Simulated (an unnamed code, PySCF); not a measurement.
Stretching the Ga1–H2 bond in GaH4N (SMILES [NH2][GaH2]) (multiplicity 1 held, fragments rigid). Energies count from the point at 1.562 Å.
Geometry at that point (charge 0, multiplicity 1):
| atom | x (Å) | y (Å) | z (Å) |
|---|---|---|---|
| Ga | 0.0071 | -0.1752 | -0.3421 |
| H | -1.2916 | -0.0769 | -1.2036 |
| H | 1.3319 | -0.9094 | -0.7224 |
| N | -0.0268 | 0.6560 | 1.2808 |
| H | -0.8205 | 1.1614 | 1.6389 |
| H | 0.7460 | 0.6643 | 1.9262 |

Restricted levels (R-, RO-) in cc, def2 and unpolarised 6-31G sets keep to the state of the molecule at rest. U- levels take the lowest unrestricted solution at each point, which mixes spins at long bonds. Active spaces are followed from a long bond inwards. Curves can end on different states.

Correlated levels freeze the cores. Filled d and f shells under p-block atoms count as core. Rows in LANL2DZ carry no dispersion term and start afresh at each structure. LANL2DZ brings its own core potentials from Na on.

Codes used: unnamed code; PySCF for LANL2DZ rows. Values without a source in brackets are computed.

```csv
level,energy at R = 4.997 Å (eV)
U-HF/LANL2DZ,2.823
R-B3LYP/LANL2DZ,___
U-B3LYP/cc-pVTZ,3.673
R-MP2/cc-pVTZ,___
R-CCSD/cc-pVTZ,4.007
R-CCSD(T)/cc-pVTZ,3.249
"CASSCF(2,2)/cc-pVTZ",3.268
"FIC-MRCISD on CASSCF(2,2)/cc-pVTZ",3.629
"FIC-MRCISD+Q on CASSCF(2,2)/cc-pVTZ",3.684
```

Restricted coupled cluster breaks down at a bond this long: R-CCSD ends above the FIC-MRCISD values and R-CCSD(T) falls below them, which is a failure of the method and not the bond's true energy.

What belongs in the gaps?


- R-B3LYP/LANL2DZ, energy at R = 4.997 Å (eV): 5.327
- R-MP2/cc-pVTZ, energy at R = 4.997 Å (eV): 5.122

Doubts at one or more of the structures used: a spin-contaminated determinant (U-HF/LANL2DZ, U-B3LYP/cc-pVTZ); a restricted determinant that unrestricted orbitals would lower (R-MP2/cc-pVTZ, R-CCSD/cc-pVTZ, R-CCSD(T)/cc-pVTZ); other coupled-cluster roots lie near (R-CCSD/cc-pVTZ, R-CCSD(T)/cc-pVTZ); T1 above 0.05 (R-CCSD/cc-pVTZ, R-CCSD(T)/cc-pVTZ).
